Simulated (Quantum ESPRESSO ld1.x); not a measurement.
The run below uses ld1.x (Quantum ESPRESSO 7.5).

```
 &input
    atom='Am',
    iswitch=1,
    rel=1,
    lsd=1,
    dft='SLA-VWN',
    config='[Kr] 4d10 4f14 5s2 5p4',
    verbosity='high',
    prefix='ld1',
    max_out_wfc=37,
    file_charge='ld1.rho',
 /
```

Command: `OMP_NUM_THREADS=1 ld1.x < ld1.in > ld1.out`

Standard output:

```
     Program LD1 v.7.5 starts

     --------------------------- All-electron run ----------------------------

     scalar relativistic calculation

     atomic number is 95.00
     dft =SLA-VWN   lsd =1 sic =0 latt =0  beta=0.20 tr2=1.0E-14
     Exchange-correlation= SLA-VWN
                           (   1   2   0   0   0   0   0)
     mesh =2145 r(mesh) =  99.29777 a.u. xmin = -8.00 dx = 0.00800
     1 Ry =  13.60569312 eV, c = 137.03599908

     n l     nl                  e(Ry)          e(Ha)          e(eV)
     1 0     1S 1( 1.00)   -9289.853093945   -4644.926546972-126394.8903539
     2 0     2S 1( 1.00)   -1807.355111348    -903.677555674 -24590.3190093
     2 1     2P 1( 3.00)   -1493.845265932    -746.922632966 -20324.8002615
     3 0     3S 1( 1.00)    -504.566257162    -252.283128581  -6864.9736552
     3 1     3P 1( 3.00)    -418.226689918    -209.113344959  -5690.2639989
     4 0     4S 1( 1.00)    -172.762904659     -86.381452329  -2350.5590638
     4 1     4P 1( 3.00)    -144.363449686     -72.181724843  -1964.1647946
     3 2     3D 1( 5.00)    -347.530654123    -173.765327062  -4728.3954308
     4 2     4D 1( 5.00)    -117.327394128     -58.663697064  -1596.3205194
     4 3     4F 1( 7.00)     -89.293221031     -44.646610516  -1214.8961633
     5 0     5S 1( 1.00)     -78.909496660     -39.454748330  -1073.6183961
     5 1     5P 1( 3.00)     -68.738539077     -34.369269538   -935.2354684
     1 0     1S 2( 1.00)   -9289.796528275   -4644.898264138-126394.1207388
     2 0     2S 2( 1.00)   -1807.321455518    -903.660727759 -24589.8610984
     2 1     2P 2( 3.00)   -1493.800508754    -746.900254377 -20324.1913091
     3 0     3S 2( 1.00)    -504.529443403    -252.264721702  -6864.4727785
     3 1     3P 2( 3.00)    -418.187125707    -209.093562853  -5689.7257004
     4 0     4S 2( 1.00)    -172.703563219     -86.351781609  -2349.7516824
     4 1     4P 2( 3.00)    -144.297244445     -72.148622222  -1963.2640264
     3 2     3D 2( 5.00)    -347.492815771    -173.746407886  -4727.8806138
     4 2     4D 2( 5.00)    -117.253269663     -58.626634831  -1595.3120047
     4 3     4F 2( 7.00)     -89.217244567     -44.608622283  -1213.8624509
     5 0     5S 2( 1.00)     -78.613365219     -39.306682610  -1069.5893225
     5 1     5P 2( 1.00)     -68.422350425     -34.211175213   -930.9335026

     final scf error:  2.4E-15 reached in  24 iterations

     Etot =  -60037.963662 Ry,  -30018.981831 Ha, -816858.109318 eV
     Total magnetization:    2.00 Bohr mag.

     Ekin =   71863.379484 Ry,   35931.689742 Ha,  977751.088044 eV
     Encl = -149114.243440 Ry,  -74557.121720 Ha,-2028802.636511 eV
     Eh   =   18119.130811 Ry,    9059.565405 Ha,  246523.333466 eV
     Exc  =    -906.230517 Ry,    -453.115259 Ha,  -12329.894316 eV

     normalization and overlap integrals

     s(1S/1S) =  1.000000  <r> =   0.0130  <r2> =    0.0002  r(max) =   0.0076
     s(1S/2S) = -0.058816
     s(1S/3S) = -0.025665
     s(1S/4S) = -0.013185
     s(1S/5S) = -0.007249
     s(2S/2S) =  1.000000  <r> =   0.0545  <r2> =    0.0035  r(max) =   0.0459
     s(2S/3S) = -0.017023
     s(2S/4S) = -0.008307
     s(2S/5S) = -0.004508
     s(2P/2P) =  1.000000  <r> =   0.0513  <r2> =    0.0032  r(max) =   0.0397
     s(2P/3P) = -0.012683
     s(2P/4P) = -0.005924
     s(2P/5P) = -0.003215
     s(3S/3S) =  1.000000  <r> =   0.1407  <r2> =    0.0227  r(max) =   0.1298
     s(3S/4S) = -0.006201
     s(3S/5S) = -0.003223
     s(3P/3P) =  1.000000  <r> =   0.1457  <r2> =    0.0247  r(max) =   0.1340
     s(3P/4P) = -0.005065
     s(3P/5P) = -0.002630
     s(4S/4S) =  1.000000  <r> =   0.3021  <r2> =    0.1029  r(max) =   0.2888
     s(4S/5S) = -0.002389
     s(4P/4P) =  1.000000  <r> =   0.3260  <r2> =    0.1205  r(max) =   0.3104
     s(4P/5P) = -0.002000
     s(3D/3D) =  1.000000  <r> =   0.1327  <r2> =    0.0205  r(max) =   0.1097
     s(3D/4D) = -0.003741
     s(4D/4D) =  1.000000  <r> =   0.3356  <r2> =    0.1293  r(max) =   0.3104
     s(4F/4F) =  1.000000  <r> =   0.3245  <r2> =    0.1219  r(max) =   0.2666
     s(5S/5S) =  1.000000  <r> =   0.5867  <r2> =    0.3832  r(max) =   0.5747
     s(5P/5P) =  1.000000  <r> =   0.6391  <r2> =    0.4559  r(max) =   0.6276
     s(1S/1S) =  1.000000  <r> =   0.0130  <r2> =    0.0002  r(max) =   0.0076
     s(1S/2S) = -0.058816
     s(1S/3S) = -0.025664
     s(1S/4S) = -0.013186
     s(1S/5S) = -0.007265
     s(2S/2S) =  1.000000  <r> =   0.0545  <r2> =    0.0035  r(max) =   0.0459
     s(2S/3S) = -0.017022
     s(2S/4S) = -0.008307
     s(2S/5S) = -0.004518
     s(2P/2P) =  1.000000  <r> =   0.0513  <r2> =    0.0032  r(max) =   0.0397
     s(2P/3P) = -0.012683
     s(2P/4P) = -0.005925
     s(2P/5P) = -0.003218
     s(3S/3S) =  1.000000  <r> =   0.1407  <r2> =    0.0227  r(max) =   0.1298
     s(3S/4S) = -0.006201
     s(3S/5S) = -0.003230
     s(3P/3P) =  1.000000  <r> =   0.1457  <r2> =    0.0247  r(max) =   0.1340
     s(3P/4P) = -0.005066
     s(3P/5P) = -0.002632
     s(4S/4S) =  1.000000  <r> =   0.3020  <r2> =    0.1029  r(max) =   0.2888
     s(4S/5S) = -0.002394
     s(4P/4P) =  1.000000  <r> =   0.3259  <r2> =    0.1204  r(max) =   0.3104
     s(4P/5P) = -0.002002
     s(3D/3D) =  1.000000  <r> =   0.1327  <r2> =    0.0205  r(max) =   0.1097
     s(3D/4D) = -0.003743
     s(4D/4D) =  1.000000  <r> =   0.3354  <r2> =    0.1291  r(max) =   0.3104
     s(4F/4F) =  1.000000  <r> =   0.3241  <r2> =    0.1216  r(max) =   0.2666
     s(5S/5S) =  1.000000  <r> =   0.5861  <r2> =    0.3826  r(max) =   0.5747
     s(5P/5P) =  1.000000  <r> =   0.6389  <r2> =    0.4558  r(max) =   0.6276

     ------------------------ End of All-electron run ------------------------
```

Run on one thread of a shared host, so times are rough (Intel(R) Xeon(R) Processor @ 2.60GHz): 0.85 s of CPU time, 0.91 s wall, 24 iterations on 2145 mesh points.
